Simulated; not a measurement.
The gradient vanishes at this geometry of [YCl2]+.

```xyz
3

Y      1.0263    -0.0307     0.9571
Cl     0.4084     0.2444    -1.4593
Cl    -1.4347    -0.2137     0.5023
```
Charge +1, spin multiplicity 3.

Q: Is this stationary point a minimum or a saddle point for B3LYP (VWN5)/def2-TZVP with def2 ECPs, unrestricted as run? Give the evidence from the Hessian.

A: Minimum. Vibrational wavenumbers (cm⁻¹): 176, 245, 344. At this level the state lies 337.1 kJ/mol above the end found at multiplicity 1. At this point <S²> = 2.01. Spin–orbit coupling is left out, which matters for heavy atoms.
